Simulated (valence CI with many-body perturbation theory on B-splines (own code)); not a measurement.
## E1 line list for No⁸⁷⁺

Computed by configuration interaction combined with many-body perturbation theory (CI+MBPT): five valence electrons over a frozen Dirac-Fock core [Ne], a basis of 9 s, 9 p, 8 d, 6 f, 3 g, 1 h functions for each j, with the one-electron correlation potential Σ1, the two-electron term Σ2, the three-electron term Σ3, Breit, model QED; selected CI, second order for the rest (own B-spline code, finite nucleus).

The last digits are not significant, and no measured levels were compared; by estimate large intervals hold to a few tenths of a per cent, small ones and those within an open d or f shell to about a per cent. Among the levels kept, up to 620 cm⁻¹ of a level comes from second order outside the variational space, and about a tenth of that is noise between levels of different J, which matters for small intervals.

Lines 201 to 223 of 223 in falling wavelength, among levels below 23761 × 10³ cm⁻¹, chosen from the strongest by gf and those to the six lowest levels. Wavelengths and rates use the calculated energies. Electric multipoles are in the length gauge, E1 and E2 with the static RPA response of the core. Weak lines are less certain than strong ones. Lines between different terms over intervals too small for the method are left out, as are lines whose strength nearly cancels. The highest levels of a list are the least certain.

Levels are named by their leading jj configuration (3d3/2^4 stands for four electrons in 3d with j = 3/2), which in mixed levels can hold well under half, so a name can repeat and another be missing. Letters in brackets count levels of one name in rising energy.

```tsv
λ vac (nm)	Upper	Lower	A (s⁻¹)	log gf	Branch %
0.5671	(3s^2 3p1/2 3p3/2 3d3/2) J=1/2 [b]	(3s^2 3p1/2^2 3p3/2) J=3/2	9.31e+13	-0.05	100.0
0.5657	(3s^2 3p1/2 3d3/2^2) J=1/2	(3s^2 3p1/2^2 3d3/2) J=3/2	8.96e+13	-0.07	99.9
0.5652	(3s^2 3p1/2 3p3/2 3d3/2) J=3/2 [c]	(3s^2 3p1/2^2 3p3/2) J=3/2	1.41e+14	0.43	100.0
0.5648	(3s^2 3p1/2 3d3/2 3d5/2) J=3/2 [b]	(3s^2 3p1/2^2 3d5/2) J=5/2	1.10e+14	0.32	98.4
0.5634	(3s^2 3p1/2 3d3/2^2) J=3/2	(3s^2 3p1/2^2 3d3/2) J=3/2	1.38e+14	0.42	100.0
0.5102	(3s 3p1/2^2 3p3/2 3d5/2) J=5/2	(3s^2 3p1/2^2 3d3/2) J=3/2	2.09e+08	-5.31	0.0
0.5067	(3s 3p1/2^2 3p3/2 3d5/2) J=3/2 [a]	(3s^2 3p1/2^2 3d3/2) J=3/2	3.70e+11	-2.24	8.2
0.5014	(3s^2 3p1/2 3p3/2 3d5/2) J=3/2 [a]	(3s^2 3p1/2^2 3p3/2) J=3/2	1.91e+11	-2.54	13.5
0.5013	(3s^2 3p1/2 3d3/2 3d5/2) J=5/2 [a]	(3s^2 3p1/2^2 3d3/2) J=3/2	5.19e+06	-6.93	0.0
0.5003	(3s^2 3p1/2 3p3/2 3d5/2) J=5/2 [a]	(3s^2 3p1/2^2 3p3/2) J=3/2	3.73e+10	-3.08	3.1
0.4999	(3s 3p1/2^2 3p3/2 3d5/2) J=1/2	(3s^2 3p1/2^2 3d3/2) J=3/2	4.67e+10	-3.46	2.2
0.4992	(3s 3p1/2^2 3p3/2 3d5/2) J=3/2 [b]	(3s^2 3p1/2^2 3d3/2) J=3/2	2.69e+10	-3.39	0.3
0.4987	(3s^2 3p1/2 3d3/2 3d5/2) J=5/2 [b]	(3s^2 3p1/2^2 3d3/2) J=3/2	3.09e+09	-4.16	0.0
0.4979	(3s^2 3p1/2 3d3/2 3d5/2) J=3/2 [a]	(3s^2 3p1/2^2 3d3/2) J=3/2	1.08e+11	-2.79	3.4
0.4967	(3s^2 3p1/2 3d3/2 3d5/2) J=1/2	(3s^2 3p1/2^2 3d3/2) J=3/2	4.58e+09	-4.47	0.2
0.4958	(3s^2 3p1/2 3p3/2 3d5/2) J=5/2 [b]	(3s^2 3p1/2^2 3p3/2) J=3/2	1.14e+10	-3.60	0.3
0.4918	(3s^2 3p1/2 3p3/2 3d5/2) J=3/2 [b]	(3s^2 3p1/2^2 3p3/2) J=3/2	1.37e+11	-2.70	6.7
0.4911	(3s^2 3p1/2 3p3/2 3d5/2) J=1/2	(3s^2 3p1/2^2 3p3/2) J=3/2	3.26e+11	-2.63	12.4
0.4845	(3s^2 3p1/2 3d3/2 3d5/2) J=5/2 [c]	(3s^2 3p1/2^2 3d3/2) J=3/2	7.04e+09	-3.83	0.0
0.4820	(3s^2 3p1/2 3d3/2 3d5/2) J=3/2 [b]	(3s^2 3p1/2^2 3d3/2) J=3/2	4.65e+10	-3.19	0.0
0.4494	(3s 3p1/2^2 3d3/2^2) J=3/2	(3s^2 3p1/2^2 3p3/2) J=3/2	5.24e+05	-8.20	0.0
0.4468	(3s 3p1/2^2 3d3/2^2) J=5/2	(3s^2 3p1/2^2 3p3/2) J=3/2	4.56e+10	-3.09	19.3
0.4415	(3s 3p1/2^2 3d3/2^2) J=1/2	(3s^2 3p1/2^2 3p3/2) J=3/2	5.45e+07	-6.50	0.0
```

The calculation behind this took 2.7 min of wall time on one thread of Intel Xeon 6975P-C (Granite Rapids). The host was shared with other jobs, which can slow a run.
